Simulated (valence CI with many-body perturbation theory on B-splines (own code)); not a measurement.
## Cn106+ in three bases

Computed by relativistic CI+MBPT: four valence electrons over a frozen Dirac-Fock core [He], radial functions for each j: 9 s, 9 p, 8 d, 6 f, 3 g, 1 h, with the one-electron correlation potential Σ1 (screened to all orders), the two-electron term Σ2, the three-electron term Σ3, Breit, model QED; selected single and double excitations, second order for the rest, scaled by the run's own slope (own B-spline code, finite nucleus).

The last digits are not significant, and no measured levels were compared; by estimate large intervals hold to a few tenths of a per cent, small ones and those within an open d or f shell to about a per cent. The start configuration was taken from a lighter ion of the sequence.

The reference run has the lowest level (2s^2 2p1/2^2) J=0 and an ionisation energy of 52471.7 eV. Its largest variational space holds 20000 state functions.

Levels are named by their leading jj configuration (3d3/2^4 stands for four electrons in 3d with j = 3/2), which in mixed levels can hold well under half, so a name can repeat and another be missing. Letters in brackets count levels of one name in rising energy.

Changed runs:
A. basis 6 s, 6 p, 5 d, 3 f, 1 g
B. basis 5 s, 5 p, 4 d, 2 f

Excitation energies of the reference run in eV, and shifts in cm⁻¹:

| Level | Reference | A | B |
| --- | --- | --- | --- |
| (2s^2 2p1/2 2p3/2) J=1 | 11221 | +1770 | +1909 |
| (2s^2 2p1/2 2p3/2) J=2 | 11230 | +2147 | +2613 |
| (2s 2p1/2^2 2p3/2) J=2 | 11764 | +1557 | +1001 |
| (2s 2p1/2^2 2p3/2) J=1 | 11930 | +1512 | +1130 |
| (2s^2 2p3/2^2) J=2 | 22585 | +2877 | +2993 |
| (2s^2 2p3/2^2) J=0 | 22706 | +2604 | +2776 |
| (2s 2p1/2 2p3/2^2) J=2 [a] | 22971 | +2426 | +1754 |
| (2s 2p1/2 2p3/2^2) J=3 | 23006 | +3610 | +3464 |
| (2s 2p1/2 2p3/2^2) J=0 | 23167 | +1929 | +1376 |
| (2s 2p1/2 2p3/2^2) J=2 [b] | 23200 | +3194 | +3208 |
| (2s 2p1/2 2p3/2^2) J=1 [a] | 23204 | +3126 | +2850 |
| (2s 2p1/2 2p3/2^2) J=1 [b] | 23207 | +3069 | +2734 |
| Ionisation energy (eV) | 52471.7 | +0.28 | +0.25 |

Cost: 3 timed runs behind this took 4.3 to 14 s of wall time each, on one thread of Intel Xeon Platinum 8559C (Emerald Rapids). The hosts were shared, so the times are rough.
